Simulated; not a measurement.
Born–Oppenheimer molecular dynamics of C$_{2}$HFZn (5 atoms, charge 0, multiplicity 1). It starts from a relaxed structure.

Method: RKS PBE-D4/def2-SVP.

* ensemble: NVT, Nosé–Hoover chain
* time step: 0.5 fs
* steps asked: 150
* set temperature: 400 K
* thermostat: time constant 20 fs, chain length 3
* seed: 9245

Frames 5 fs apart, positions in Å.

Velocities at 5 fs (Å/ps):

```
C 3.25 2.90 -2.57
C -4.01 -6.90 4.68
Zn -0.08 0.76 -0.44
F 2.08 0.64 1.37
H -24.91 -13.73 -22.12
```

```xyz
5
Properties=species:S:1:pos:R:3 time_fs=5 energy_less_start_eV=0.011 T=377
C 1.011 0.880 0.869
C 0.229 0.183 0.237
Zn -0.921 -0.799 -0.825
F -2.006 -1.755 -1.777
H 1.659 1.496 1.494
5
Properties=species:S:1:pos:R:3 time_fs=10 energy_less_start_eV=0.030 T=341
C 1.016 0.885 0.848
C 0.213 0.151 0.261
Zn -0.921 -0.795 -0.827
F -1.998 -1.753 -1.772
H 1.645 1.524 1.472
5
Properties=species:S:1:pos:R:3 time_fs=15 energy_less_start_eV=0.041 T=339
C 1.013 0.886 0.828
C 0.206 0.128 0.290
Zn -0.921 -0.791 -0.828
F -1.993 -1.754 -1.771
H 1.649 1.542 1.423
5
Properties=species:S:1:pos:R:3 time_fs=20 energy_less_start_eV=0.052 T=360
C 1.007 0.887 0.814
C 0.204 0.110 0.319
Zn -0.920 -0.786 -0.828
F -1.993 -1.760 -1.775
H 1.684 1.562 1.346
5
Properties=species:S:1:pos:R:3 time_fs=25 energy_less_start_eV=0.060 T=411
C 1.009 0.898 0.808
C 0.199 0.088 0.342
Zn -0.919 -0.782 -0.828
F -1.996 -1.768 -1.783
H 1.728 1.576 1.259
5
Properties=species:S:1:pos:R:3 time_fs=30 energy_less_start_eV=0.097 T=421
C 1.007 0.904 0.802
C 0.201 0.075 0.367
Zn -0.919 -0.779 -0.826
F -2.000 -1.776 -1.795
H 1.793 1.597 1.163
5
Properties=species:S:1:pos:R:3 time_fs=35 energy_less_start_eV=0.121 T=451
C 1.009 0.909 0.793
C 0.209 0.072 0.395
Zn -0.921 -0.777 -0.825
F -2.002 -1.782 -1.808
H 1.800 1.585 1.083
5
Properties=species:S:1:pos:R:3 time_fs=40 energy_less_start_eV=0.156 T=448
C 1.020 0.917 0.784
C 0.208 0.066 0.413
Zn -0.924 -0.778 -0.823
F -1.998 -1.784 -1.820
H 1.840 1.625 1.059
5
Properties=species:S:1:pos:R:3 time_fs=45 energy_less_start_eV=0.136 T=546
C 1.038 0.926 0.771
C 0.204 0.066 0.422
Zn -0.929 -0.781 -0.819
F -1.989 -1.778 -1.830
H 1.813 1.629 1.072
5
Properties=species:S:1:pos:R:3 time_fs=50 energy_less_start_eV=0.134 T=603
C 1.045 0.917 0.751
C 0.210 0.082 0.423
Zn -0.935 -0.786 -0.815
F -1.975 -1.767 -1.837
H 1.785 1.655 1.146
5
Properties=species:S:1:pos:R:3 time_fs=55 energy_less_start_eV=0.098 T=725
C 1.060 0.917 0.740
C 0.203 0.094 0.405
Zn -0.941 -0.792 -0.808
F -1.958 -1.752 -1.845
H 1.732 1.635 1.194
5
Properties=species:S:1:pos:R:3 time_fs=60 energy_less_start_eV=0.120 T=695
C 1.070 0.912 0.733
C 0.193 0.106 0.369
Zn -0.945 -0.798 -0.798
F -1.942 -1.737 -1.854
H 1.737 1.645 1.267
```

Of the whole run (75 fs, mean temperature of the second half 467 K): The conserved energy stayed within 1.2 meV per atom of its start (net change 0.035 meV per atom), so the integration is sound. The mean temperature of the second half is 17 % above the set value. A run of 0.075 ps of so small a system gives no equilibrium averages.

Time of the run: 4.8 min on 1 thread of Arm Neoverse V2, with other jobs on the host, peak memory 0.13 GiB.
